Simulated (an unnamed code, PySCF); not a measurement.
Series SiXY, Y = hydroxy, computed as singlets and as triplets. Isolated molecules, 0 K electronic values unless said otherwise. One relaxed conformer stands for each flexible species; it need not be the lowest. Strings in code marks are SMILES.

Quantity: adiabatic spin-state energy, in kcal/mol. HF references are unrestricted for open shells and restricted for singlets.

Level 1: frozen-core CCSDT(Q)/6-31g // PBE0-D3(BJ)/def2-TZVP (unnamed code)
Level 2: LDA/cc-pVTZ // PBE0-D3(BJ)/def2-TZVP (unnamed code)
Level 3: r2SCAN0/cc-pVTZ // PBE0-D3(BJ)/def2-TZVP (unnamed code)
Level 4: B3LYP/LANL2DZ // PBE0-D3(BJ)/def2-TZVP (PySCF)

```json
[
 {"species": "`O[Si]O`: multiplicity 3 minus multiplicity 1", "level 2": "65.0", "level 3": "54.4", "level 4": "62.0"},
 {"species": "`O[Si][SiH3]`: multiplicity 3 minus multiplicity 1", "level 2": "28.2", "level 3": "19.0", "level 4": "26.6"},
 {"species": "`O[Si]S`: multiplicity 3 minus multiplicity 1", "level 2": "50.7", "level 3": "41.0", "level 4": "47.6"},
 {"species": "`O[SiH]`: multiplicity 3 minus multiplicity 1", "level 2": "39.0", "level 3": "30.1", "level 4": "35.8"},
 {"species": "`N[Si]O`: multiplicity 3 minus multiplicity 1", "level 2": "60.2", "level 3": "50.6", "level 4": "58.8"},
 {"species": "`[C-]#[N+][Si]O`: multiplicity 3 minus multiplicity 1", "level 2": "55.8", "level 3": "47.4", "level 4": "53.8"},
 {"species": "`B[Si]O`: multiplicity 3 minus multiplicity 1", "level 2": "5.75", "level 3": "1.30", "level 4": "8.69"}
]
```

Question: What does level 1 give for each?

Answer: 
- `O[Si]O`: multiplicity 3 minus multiplicity 1: 62.7
- `O[Si][SiH3]`: multiplicity 3 minus multiplicity 1: 26.6
- `O[Si]S`: multiplicity 3 minus multiplicity 1: 47.5
- `O[SiH]`: multiplicity 3 minus multiplicity 1: 35.6
- `N[Si]O`: multiplicity 3 minus multiplicity 1: 58.3
- `[C-]#[N+][Si]O`: multiplicity 3 minus multiplicity 1: 57.6
- `B[Si]O`: multiplicity 3 minus multiplicity 1: 11.8
